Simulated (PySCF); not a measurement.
The PySCF input:
```python
from pyscf import gto, scf, dft, tdscf

mol = gto.M(
    atom='''
C    -0.120595   -1.695859    0.008662
C     0.478959   -0.514868    0.006682
C    -0.036520    0.737111   -0.004464
H    -1.215760   -1.893473    0.001174
H     0.461673   -2.623511    0.018494
N    -0.168140    1.908383   -0.012135
''',
    basis='6-31g*',
    charge=-1,
    spin=0,
    verbose=4,
)

mf = dft.RKS(mol)
mf.xc = 'lc_wpbe'
mf.kernel()
td = mf.TDA()
td.nstates = 5
td.kernel(x0=td.get_init_guess(mf, 13), nstates=5)
td.analyze()
```

Question: Predict the lowest excitation energy found from LC-WPBE/6-31G*, TDA (PySCF).

Answer: 2.73 eV

Question: Estimate the number of basis functions that LC-WPBE/6-31G*, TDA returns for this input.

Answer: 60

Question: Predict the HOMO energy from LC-WPBE/6-31G*, TDA.

Answer: -1.74 eV

Question: What is the computed nuclear repulsion energy (LC-WPBE/6-31G*, TDA)?

Answer: 82.9467 Eh

Question: Give the total energy at the level LC-WPBE/6-31G*, TDA.

Answer: -170.0561 Eh

Question: Predict the excitation energies found from LC-WPBE/6-31G*, TDA.

Answer: 2.73, 6.07, 6.91, 7.74, 7.78 eV (singlets). All lie above the anion's detachment threshold as judged by its HOMO (1.74 eV), and 6-31G* has no diffuse functions, so these are states of this small basis, not converged bound excitations.

Question: Roughly what does it cost on one core?

Answer: very roughly 18 core-seconds.
